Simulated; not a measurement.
A nudged elastic band was laid between two geometries of AlClH3NO (7 atoms, charge 0, multiplicity 1).

Level of theory: RKS PBE-D4/def2-SVP.

- movable images: 9
- climbing image: yes
- spring: 5.0 eV/Å²
- optimiser: quadratic models (default)
- start path: through a guess of the saddle point
- force threshold: 0.05 eV/Å
- iteration limit: 60
- end points: relaxed

First end point:

```xyz
7
Properties=species:S:1:pos:R:3
N -0.558 1.105 0.069
Al -0.083 -0.587 -0.164
O 1.466 -1.234 0.165
Cl -1.517 -1.941 -0.907
H 0.034 1.860 0.419
H -1.495 1.457 -0.137
H 2.215 -0.727 0.510
```

Last end point:

```xyz
7
Properties=species:S:1:pos:R:3
N -0.649 1.199 0.062
Al 0.001 -0.436 -0.104
O 1.632 -0.722 0.331
Cl -1.247 -1.983 -0.833
H -0.116 2.000 0.405
H -1.605 1.472 -0.170
H 2.044 -1.597 0.262
```

Problem. Which bonds break or form, and what moves?

Solution. No bond is made or broken. The height of N1 over the plane of its neighbours goes from 0.00 to 0.00 Å.

Problem. Give the energies along the band, and the barrier.

Solution. It converged. The highest image is number 6 of 0 to 10, 0.9 kcal/mol above the first end and 2.6 kcal/mol above the last; the last end lies 1.7 kcal/mol below the first. A vibrational analysis at the climbing image gives one clearly imaginary mode, 257i cm⁻¹: a first-order saddle point.

```json
{"image": "0", "path coordinate (Å)": "0.00", "energy (kcal/mol)": "0.0", "height of N1 over the plane of its neighbours (Å)": "0.00"}
{"image": "1", "path coordinate (Å)": "0.12", "energy (kcal/mol)": "0.0", "height of N1 over the plane of its neighbours (Å)": "0.01"}
{"image": "2", "path coordinate (Å)": "0.24", "energy (kcal/mol)": "0.2", "height of N1 over the plane of its neighbours (Å)": "0.02"}
{"image": "3", "path coordinate (Å)": "0.36", "energy (kcal/mol)": "0.4", "height of N1 over the plane of its neighbours (Å)": "0.03"}
{"image": "4", "path coordinate (Å)": "0.48", "energy (kcal/mol)": "0.6", "height of N1 over the plane of its neighbours (Å)": "0.03"}
{"image": "5", "path coordinate (Å)": "0.60", "energy (kcal/mol)": "0.9", "height of N1 over the plane of its neighbours (Å)": "0.03"}
{"image": "6", "path coordinate (Å)": "0.72", "energy (kcal/mol)": "0.9", "height of N1 over the plane of its neighbours (Å)": "0.02"}
{"image": "7", "path coordinate (Å)": "0.96", "energy (kcal/mol)": "0.5", "height of N1 over the plane of its neighbours (Å)": "0.02"}
{"image": "8", "path coordinate (Å)": "1.21", "energy (kcal/mol)": "-0.4", "height of N1 over the plane of its neighbours (Å)": "0.01"}
{"image": "9", "path coordinate (Å)": "1.45", "energy (kcal/mol)": "-1.3", "height of N1 over the plane of its neighbours (Å)": "0.00"}
{"image": "10", "path coordinate (Å)": "1.69", "energy (kcal/mol)": "-1.7", "height of N1 over the plane of its neighbours (Å)": "0.00"}
```

Problem. What is the geometry of the highest image?

Solution. 
```xyz
7
Properties=species:S:1:pos:R:3
N -0.598 1.135 0.066
Al -0.039 -0.524 -0.198
O 1.609 -0.974 -0.118
Cl -1.489 -1.968 -0.725
H 0.013 1.932 0.250
H -1.572 1.434 -0.003
H 2.137 -1.102 0.682
```

Problem. What are the harmonic wavenumbers there?

Solution. 257i, 174, 212, 229, 353, 366, 459, 481, 645, 794, 916, 1468, 3511, 3607, 3854 cm⁻¹.

The band took 12 iterations and of the order of 4 core-minutes.

Time of the run: 4 min on 1 thread of Arm Neoverse V1, on a shared host, peak memory 0.14 GiB.
